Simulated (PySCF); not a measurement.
Isomers of C5H10OSi, mass 114.050 u with the commonest isotopes. Level of theory: CAM-B3LYP/def2-SVPD in PySCF (dipole) on a GFN2-xTB geometry, gas phase. One conformer each, none proved a minimum here; rigid rotors.

**Question.** Order these by rotational constant A, largest first.
A. `[CH2:1]=[C:2]1[C@@H:3]([CH2:4][SiH3:5])[C@H:6]1[OH:7]` with C2–C3–C4–Si5 144°, C3–C6–O7–H 44°
B. `[CH2:1]=[C:2]1[C@@H:3]([OH:4])[C@H:5]1[SiH2:6][CH3:7]` with C2–C3–O4–H -60°, C3–C5–Si6–C7 -73°
C. `[CH2:1]=[C:2]1[SiH2:3][C@H:4]1[CH2:5][O:6][CH3:7]` with Si3–C4–C5–O6 -59°, C4–C5–O6–C7 -68°

**Answer.** A (3935 MHz), C (3756 MHz), B (3560 MHz).

**Question.** Order these by out-of-plane moment Σ m c² = (Ia + Ib − Ic)/2, largest first.
A. `[CH2:1]=[C:2]1[C@@H:3]([OH:4])[C@H:5]1[SiH2:6][CH3:7]` with C2–C3–O4–H -60°, C3–C5–Si6–C7 -73°
B. `[CH2:1]=[C:2]1[SiH2:3][C@H:4]1[CH2:5][O:6][CH3:7]` with Si3–C4–C5–O6 -59°, C4–C5–O6–C7 -68°
C. `[CH2:1]=[C:2]1[C@@H:3]([CH2:4][SiH3:5])[C@H:6]1[OH:7]` with C2–C3–C4–Si5 144°, C3–C6–O7–H 44°

**Answer.** A (31.64 u·Å²), C (26.24 u·Å²), B (23.94 u·Å²).

**Question.** Order these by radius of gyration √(Σ m r²/M), smallest first.
A. `[CH2:1]=[C:2]1[SiH2:3][C@H:4]1[CH2:5][O:6][CH3:7]` with Si3–C4–C5–O6 -59°, C4–C5–O6–C7 -68°
B. `[CH2:1]=[C:2]1[C@@H:3]([OH:4])[C@H:5]1[SiH2:6][CH3:7]` with C2–C3–O4–H -60°, C3–C5–Si6–C7 -73°
C. `[CH2:1]=[C:2]1[C@@H:3]([CH2:4][SiH3:5])[C@H:6]1[OH:7]` with C2–C3–C4–Si5 144°, C3–C6–O7–H 44°

**Answer.** B (1.983 Å), A (2.055 Å), C (2.082 Å).

```
                    SMILES  point group  Ia (u·Å²)  Ib (u·Å²)  Ic (u·Å²)      κ  μa (D)  μb (D)  μc (D)
C=C1[C@@H](C[SiH3])[C@H]1O           C1     128.42     392.19     468.13  -0.85    0.33    1.67    0.36
C=C1[C@@H](O)[C@H]1[SiH2]C           C1     141.97     338.02     416.70  -0.76    1.07    0.27    0.26
       C=C1[SiH2][C@H]1COC           C1     134.56     371.19     457.88  -0.81    0.21    0.08    1.14
```

Timing: 3 timed runs behind this (TDDFT CAM-B3LYP/def2-SVPD; inputs of 17 atoms) took 96 s to 1.7 min of wall time each, on one thread of Arm Neoverse N1. The hosts were shared with other jobs, which can slow a run.
